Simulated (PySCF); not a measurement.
Compound: C3H9BSi.
Atom-mapped SMILES: `[BH2:1][CH:2]1[CH2:3][SiH2:4][CH2:5]1` (hydrogens: H6, H7 on B1; H8 on C2; H9, H10 on C3; H11, H12 on Si4; H13, H14 on C5)

All values: PBE0/pcSseg-1 and PBE0/def2-SVPD (PySCF, non-relativistic), on one gas-phase PBE0-D3(BJ)/def2-SVP geometry that isn't relaxed in the solvent. The solvent is an IEF-PCM continuum (van der Waals radii × 1.2). The model holds no explicit solvent molecules, cavitation or dispersion.

Gas phase at PBE0/pcSseg-1: HOMO -7.42 eV, LUMO -0.16 eV, dipole 1.48 D.

Q: What does the continuum do to the energy, the frontier levels and the dipole at PBE0/pcSseg-1 in acetone and water?

A: 
| solvent | ε | E(solvent) − E(gas) (kcal/mol) | polarisation term (kcal/mol) | distortion of the solute (kcal/mol) | HOMO (eV) | LUMO (eV) | dipole (D) |
| --- | --- | --- | --- | --- | --- | --- | --- |
| acetone | 20.49 | -1.52 | -1.76 | 0.24 | -7.30 | -0.07 | 1.94 |
| water | 78.36 | -1.62 | -1.89 | 0.27 | -7.30 | -0.07 | 1.97 |

The polarisation term is half the interaction of the solute with the surface charges that it induces; the rest is the cost of distorting the solute's density. The sum is the electrostatic part of solvation alone. From acetone to water the lowering changes by a factor 1.06, Onsager's factor (ε − 1)/(2ε + 1) by 1.06 and ε itself by 3.8.

Q: Which radius a makes the point-dipole formula ΔE = −[(ε − 1)/(2ε + 1)]·μ²/a³ give the value in water, with the gas-phase dipole?

A: μ = 0.582 au and |ΔE| = 0.00258 Eh give a = 2.12 Å; the farthest nucleus lies 2.78 Å from the centroid of the nuclei, so such a sphere wouldn't even hold the nuclei. The formula assumes a rigid point dipole at the centre of a sphere.

Q: Which Hirshfeld charges (PBE0/pcSseg-1) respond most in acetone (means over atoms taken as equivalent)?

A: 
| atoms | environment | gas (e) | solvent (e) | change |
| --- | --- | --- | --- | --- |
| B1 | three-coordinate boron | +0.060 | +0.051 | -0.009 |
| H6/H7 | B–H hydrogen | -0.065 | -0.072 | -0.007 |
| Si4 | SiH2 silicon | +0.361 | +0.368 | +0.007 |
| H10/H14 | methylene hydrogen | +0.047 | +0.051 | +0.004 |
| H8 | methine hydrogen | +0.047 | +0.050 | +0.003 |
| C2 | sp3 carbon bound to boron | -0.088 | -0.090 | -0.002 |
| H9/H13 | methylene hydrogen | +0.049 | +0.051 | +0.002 |
| C3/C5 | sp3 carbon bound to silicon | -0.145 | -0.144 | +0.001 |

Q: Which Mayer bond orders change most in acetone?

A: 
| bond | length (Å) | gas | solvent | change |
| --- | --- | --- | --- | --- |
| B1–C2 | 1.531 | 0.967 | 0.985 | +0.018 |
| C3–H9 | 1.117 | 0.872 | 0.865 | -0.007 |
| C2–H8 | 1.096 | 0.942 | 0.937 | -0.005 |
| C3–H10 | 1.096 | 0.943 | 0.939 | -0.004 |
| C2–C3 | 1.608 | 0.856 | 0.853 | -0.003 |
| B1–H6 | 1.210 | 0.986 | 0.983 | -0.003 |
| C5–H14 | 1.099 | 0.952 | 0.949 | -0.003 |
| C3–Si4 | 1.900 | 0.853 | 0.851 | -0.002 |

Gas phase at PBE0/def2-SVPD: HOMO -7.42 eV, LUMO -0.24 eV, dipole 1.42 D.

Q: What does the continuum do to the energy, the frontier levels and the dipole at PBE0/def2-SVPD in acetone?

A: 
| solvent | ε | E(solvent) − E(gas) (kcal/mol) | polarisation term (kcal/mol) | distortion of the solute (kcal/mol) | HOMO (eV) | LUMO (eV) | dipole (D) |
| --- | --- | --- | --- | --- | --- | --- | --- |
| acetone | 20.49 | -1.54 | -1.80 | 0.26 | -7.29 | -0.16 | 1.88 |

Q: How does the static polarisability (PBE0/def2-SVPD, frozen core, with the continuum's full static response) change?

A: 
| medium | isotropic (au) | principal values (au) | ⟨r²⟩ of the electrons (bohr²) |
| --- | --- | --- | --- |
| gas | 76.1 | 67.2, 69.8, 91.3 | 531.3 |
| acetone | 103.4 | 93.3, 94.5, 122.4 | 531.8 |

The isotropic value in acetone is 1.36 times the gas-phase one; no cavity-field correction is applied. ⟨r²⟩ is taken about the centre of nuclear charge.

Wall-clock times with 14 atoms in the input: PBE0/pcSseg-1 NMR shielding (3 runs), 8.9 to 11 s each; TDDFT PBE0/def2-SVPD (2 runs), 15 to 73 s each. They ran on one thread of Arm Neoverse V2. This isn't a like-for-like benchmark. The hosts were shared, so the times are rough.
